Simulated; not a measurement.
Values are calculated unless marked as measured or tabulated.
Exchange energies: the exact (Fock) value of the Kohn-Sham orbitals and density-functional approximations, in hartree. Species: Ca+ [Ar] 4s1; Rn [Rn]; Yb2+ [Xe] 4f14; As [Ar] 3d10 4s2 4p3. Level of theory: non-relativistic Kohn-Sham, r2SCAN, spin-polarised, spherical densities, point nucleus; meta-GGA in the generalised Kohn-Sham scheme (a radial shooting solver on a logarithmic mesh with Libxc functionals). Every spin shell is full or empty, so the densities are truly spherical. Functionals are evaluated on that one density, not self-consistently.

functional       Ca+        Rn      Yb2+        As
exact       -35.0988  -387.410  -275.689  -81.4371
LDA          -32.495   -372.95   -265.15   -76.847
PBEsol       -33.939   -380.45   -271.11   -79.401
RPBE         -35.074   -386.33   -275.77   -81.409
PW91         -35.057   -387.38   -276.50   -81.537
OPTX         -35.147   -394.84   -281.14   -82.168
G96          -35.131   -389.03   -277.62   -81.772
APBE         -35.284   -388.11   -277.13   -81.890
TPSS         -35.147   -385.52   -275.28   -81.465
r2SCAN       -35.096   -386.55   -275.80   -81.491

Run times: 4 timed runs behind this needed 0.16 to 0.29 s of wall time each, on one thread (processor not recorded).
